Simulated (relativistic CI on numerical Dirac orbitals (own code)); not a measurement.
## Inner-shell lines of Ac LIV

These numbers are calculated, not measured: Dirac-Coulomb-Breit CI, KLI orbitals optimised for each configuration, a model potential for QED, valence Slater integrals scaled by 0.85 (own radial code, finite nucleus).

CI space (outside the closed core [Ar] 4s2 4p6): 3d¹⁰, 3d⁹4f, 3d⁹5p, 3d⁹5f. Levels of other configurations are missing.

The table holds the strongest lines. The upper levels have an inner-shell vacancy. Auger decay, open to those above the ionisation limit, is not computed, and radiative decays to configurations outside the model are missing too. Absolute energies can be off by a few tenths of a per cent, and at this charge the scaling can make term splittings too narrow, so close lines can change order. LS names give the leading component, which can be well under half, for lower levels too. Brackets number the levels in order of energy.

```csv
E (eV),Upper,Lower,A (s⁻¹),gA (s⁻¹)
3232.2,3d⁹4f ³P°1 [3],3d¹⁰ ¹S0 [1],2.62e+11,7.87e+11
3276.1,3d⁹4f ¹P°1 [13],3d¹⁰ ¹S0 [1],5.14e+14,1.54e+15
3416.1,3d⁹4f ¹P°1 [21],3d¹⁰ ¹S0 [1],7.29e+14,2.19e+15
4050.2,3d⁹5p ¹P°1 [26],3d¹⁰ ¹S0 [1],7.04e+12,2.11e+13
4095.6,3d⁹5p ³D°1 [29],3d¹⁰ ¹S0 [1],7.03e+12,2.11e+13
4207.0,3d⁹5p ³P°1 [31],3d¹⁰ ¹S0 [1],9.11e+11,2.73e+12
4286.9,3d⁹5f ³P°1 [35],3d¹⁰ ¹S0 [1],2.22e+11,6.65e+11
4306.8,3d⁹5f ¹P°1 [45],3d¹⁰ ¹S0 [1],2.87e+14,8.60e+14
4454.1,3d⁹5f ¹P°1 [51],3d¹⁰ ¹S0 [1],2.64e+14,7.91e+14
```

Run time: the run behind this took 0.2 s of wall time on one thread (processor not recorded).
